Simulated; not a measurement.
The numbers below are computed, except where a source is named.
Species: Po9+. Configuration: [Xe] 4f14 5d7.

Level of theory: scalar-relativistic Kohn-Sham, exchange-only LDA, spin-polarised, spherical densities, point nucleus; open shells are filled with parallel spins first (spin-orbit coupling, left out, can overturn this in heavy ions) (a radial shooting solver on a logarithmic mesh with Libxc functionals).

Energy parts (eV):
total: -602741.82
kinetic: 686572.28
electron-nucleus: -1499235.19
Hartree: 220204.43
exchange: -10283.35

Orbitals (lengths in bohr, moments of r in powers of bohr):
| orbital | occ. | eigenvalue (eV) | <r^4> |
|---|---|---|---|
| 1s up | 1 | -93354.66 | 3.135e-07 |
| 1s down | 1 | -93354.65 | 3.135e-07 |
| 2s up | 1 | -16962.25 | 0.00004479 |
| 2s down | 1 | -16961.82 | 0.00004479 |
| 2p up | 3 | -14490.54 | 0.00003779 |
| 2p down | 3 | -14490.17 | 0.00003779 |
| 3s up | 1 | -4219.095 | 0.001601 |
| 3s down | 1 | -4218.856 | 0.001601 |
| 3p up | 3 | -3515.744 | 0.001807 |
| 3p down | 3 | -3515.493 | 0.001807 |
| 3d up | 5 | -2820.417 | 0.001386 |
| 3d down | 5 | -2820.070 | 0.001386 |
| 4s up | 1 | -1083.957 | 0.03435 |
| 4s down | 1 | -1083.493 | 0.03433 |
| 4p up | 3 | -853.4504 | 0.04638 |
| 4p down | 3 | -852.9789 | 0.04631 |
| 4d up | 5 | -593.7103 | 0.06113 |
| 4d down | 5 | -593.1556 | 0.06090 |
| 4f up | 7 | -308.3005 | 0.08903 |
| 4f down | 7 | -307.6373 | 0.08788 |
| 5s up | 1 | -304.2151 | 0.7156 |
| 5s down | 1 | -301.6616 | 0.7093 |
| 5p up | 3 | -236.5990 | 1.160 |
| 5p down | 3 | -233.6728 | 1.154 |
| 5d up | 5 | -158.9328 | 2.453 |
| 5d down | 2 | -155.7942 | 2.476 |

The highest occupied level is 5d down at -155.79 eV. Spin moment in Bohr magnetons: 3. The density falls to 0.001 e/bohr^3 at r = 2.43 bohr. Summed over all electrons, <r^2> = 22.81 bohr^2, which gives a Langevin (diamagnetic) susceptibility term of -18.1 x 10^-6 cm^3/mol. For comparison, the ionisation energy in NIST's Atomic Spectra Database is 166 eV (theoretical). In exact Kohn-Sham theory the highest level is minus the ionisation energy; the functional's error, spin-orbit coupling or QED terms that a run lacks, the filling of open shells and the uncertainty of a tabulated value can all part the two.

Time and hardware: the calculation behind this took 0.3 s (wall time) on one thread (processor not recorded).
